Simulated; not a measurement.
Question: Neutral californium, 98 electrons, occupied as [Rn] 5f10 7s2. Method: scalar-relativistic Kohn-Sham, PBE, spin-unpolarised, spherical densities, finite nucleus; Fermi nuclear charge, rms radius 5.84 fm (estimated from 0.836 A^(1/3) + 0.57 fm); computed with a radial shooting solver on a logarithmic mesh with Libxc functionals. Some entries of the table are withheld. Estimate them.

| orbital | occ. | eigenvalue (eV) | <1/r> (bohr^-1) |
|---|---|---|---|
| 1s | 2 | -135486.1 | 138.0 |
| 2s | 2 | (1) | 32.58 |
| 2p | 6 | -21067.85 | 26.21 |
| 3s | 2 | -6687.066 | 11.94 |
| 3p | 6 | -5346.433 | (2) |
| 3d | 10 | -4292.469 | 9.355 |
| 4s | 2 | (3) | 5.229 |
| 4p | 6 | -1327.528 | 4.520 |
| 4d | 10 | -926.2252 | 4.080 |
| 4f | 14 | -515.2337 | (4) |
| 5s | 2 | (5) | 2.407 |
| 5p | 6 | -262.2622 | 2.054 |
| 5d | 10 | -126.4869 | 1.721 |
| 6s | 2 | -56.0871 | 1.017 |
| 6p | 6 | -24.1647 | 0.7787 |
| 5f | 10 | (6) | 1.133 |
| 7s | 2 | -3.9636 | 0.3160 |

Answer: 
(1) 2s eigenvalue (eV): -25967.56
(2) 3p <1/r> (bohr^-1): 10.17
(3) 4s eigenvalue (eV): -1764.439
(4) 4f <1/r> (bohr^-1): 3.742
(5) 5s eigenvalue (eV): -401.3558
(6) 5f eigenvalue (eV): -4.0937

Timing: the calculation behind this took 5.8 s of wall time on one thread (processor not recorded).
